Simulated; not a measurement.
Species: Nd3+. Configuration: [Xe] 4f3. Method: scalar-relativistic Kohn-Sham, RPBE, spin-polarised, spherical densities, finite nucleus; open shells are filled with parallel spins first (spin-orbit coupling, left out, can overturn this in heavy ions); Fermi nuclear charge, rms radius 4.9123 fm; computed with a radial shooting solver on a logarithmic mesh with Libxc functionals.

Local quantities along the radius. ELF = 1/(1 + alpha^2) is the electron localisation function; alpha = (tau - tau_W)/tau_unif compares the Pauli kinetic energy density with that of the uniform gas (summed over spins). tau is taken from the large components.

r (bohr)    ELF    alpha
0.001287  0.999  0.02426
0.001716  0.999  0.02537
0.002289  0.999  0.02746
0.003053  0.999  0.03101
0.004105  0.999  0.03715
0.005475  0.998  0.04739
0.007303  0.996  0.06578
0.00974   0.990   0.1015
0.01299   0.969   0.1779
0.01733   0.887   0.3563
0.02311   0.632   0.7632
0.03082   0.356    1.344
0.04111   0.373    1.298
0.05483   0.623   0.7785
0.07313   0.747   0.5825
0.09832   0.573   0.8630
0.1311    0.334    1.412
0.1749    0.554   0.8977
0.2333    0.754   0.5716
0.3111    0.478    1.045
0.415     0.238    1.791
0.5535    0.702   0.6510
0.7382    0.664   0.7121
0.9846    0.313    1.483
1.313     0.478    1.046
1.766     0.741   0.5918
2.355     0.552   0.9016
3.141     0.106    2.901
4.189     0.002    20.34
5.587     0.000    395.1

On this mesh the ELF has minima near r = 0.036, 0.13, 0.41, 1.1 bohr, which separate the shells, and maxima near 0.073 (0.75), 0.23 (0.75), 0.64 (0.74), 1.8 (0.74).

Run time: the calculation behind this needed 0.37 s (wall time) on one thread of Intel Xeon Platinum 8259CL. The host was shared with other jobs, which can slow a run.
